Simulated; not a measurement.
Ba6+, configuration [Kr] 4d9 5s2 5p3 (not the ground configuration). All-electron calculation, scalar-relativistic Kohn-Sham, BLYP, spin-polarised, spherical densities, finite nucleus; open shells are filled with parallel spins first (spin-orbit coupling, left out, can overturn this in heavy ions); Fermi nuclear charge, rms radius 4.8378 fm. Program: a radial shooting solver on a logarithmic mesh with Libxc functionals.

Unscreened Slater integrals over Kohn-Sham orbitals (cm^-1). They are taken over the spin-up orbitals.

\begin{tabular}{lr}
integral & value \\ \hline
F0(5p,5p) & 119800 \\
F2(5p,5p) & 65499 \\
F0(5p,5s) & 125370 \\
G1(5p,5s) & 85474 \\
F0(5p,4d) & 146940 \\
F2(5p,4d) & 46318 \\
G1(5p,4d) & 13872 \\
G3(5p,4d) & 13638 \\
F0(5p,4p) & 149020 \\
F2(5p,4p) & 42531 \\
G0(5p,4p) & 8773.3 \\
G2(5p,4p) & 11465 \\
F0(5s,5s) & 132170 \\
F0(5s,4d) & 159420 \\
G2(5s,4d) & 19193 \\
F0(5s,4p) & 161930 \\
G1(5s,4p) & 13296 \\
F0(4d,4d) & 252660 \\
F2(4d,4d) & 128930 \\
F4(4d,4d) & 86289 \\
F0(4d,4p) & 264410 \\
F2(4d,4p) & 135810 \\
G1(4d,4p) & 172770 \\
G3(4d,4p) & 108000 \\
F0(4p,4p) & 278230 \\
F2(4p,4p) & 146250 \\
\end{tabular}

Derived for the open shells (J is the average intra-shell exchange parameter used in DFT+U). 4d: Racah B = F2/49 - 5 F4/441 = 1653 cm^-1, C = 35 F4/441 = 6848 cm^-1, C/B = 4.14, F4/F2 = 0.669, J = (F2 + F4)/14 = 15370 cm^-1. 5p: J = F2/5 = 13100 cm^-1.

The calculation behind this took 0.31 s on one thread (processor not recorded).
